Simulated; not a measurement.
Kinetic energies: the exact non-interacting value of the Kohn-Sham orbitals and orbital-free approximations, in hartree. Species: Rf4+ [Rn] 5f14; Zn [Ar] 3d10 4s2. Calculated with a radial shooting solver on a logarithmic mesh with Libxc functionals: non-relativistic Kohn-Sham, LDA (Slater exchange, Perdew-Wang correlation), spin-polarised, spherical densities, point nucleus. Every spin shell is full or empty, so the densities are truly spherical. Functionals are evaluated on that one density, not self-consistently.

functional,Rf4+,Zn
exact,34319.1,1774.69
Thomas-Fermi,32868,1661.8
von Weizsacker,11113,874.43
TF + vW/9,34102,1759.0
TF + vW/5,35090,1836.7
revAPBEK,34378,1778.4
Perdew 92,34105,1759.2
Thakkar,34030,1764.6
Pearson,34059,1751.6
LKT,39267,2187.7
PG1,38167,2101.5
Ernzerhof,34165,1765.8

Time and hardware: of two timed runs behind this, the shorter needed 0.2 s of wall time and the longer 0.36 s, on one thread (processor not recorded).
